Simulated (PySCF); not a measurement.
The PySCF input:
```python
from pyscf import gto, scf, dft
from pyscf.prop import polarizability

mol = gto.Mole()
mol.atom = '''
    Si    0.592711    0.958450   -0.039266
    Si   -0.590850   -0.957602   -0.073270
    H     1.727581    0.444229    0.819916
    H    -1.753624   -0.456103    0.755588
'''
mol.basis = 'def2-svpd'
mol.charge = 0
mol.spin = 0
mol.verbose = 4
mol.build()

mf = dft.RKS(mol)
mf.xc = 'b3lyp'
mf.kernel()
alpha = mf.Polarizability().polarizability()[2, 2]
print('alpha_zz =', alpha)
```

Question: What does this run give for the dipole moment, total energy, HOMO-LUMO gap, polarisability along z, nuclear repulsion energy, Mulliken (on the basis functions themselves) charges in atom order?

Answer: 
* **dipole moment**: 0.69 D
* **total energy**: -579.920315 Ha
* **HOMO-LUMO gap**: 2.28 eV
* **polarisability along z**: 55.0 bohr³
* **nuclear repulsion energy**: 61.1797 Eh
* **Mulliken (on the basis functions themselves) charges in atom order**: Si1 -0.08, Si2 -0.08, H3 0.08, H4 0.08
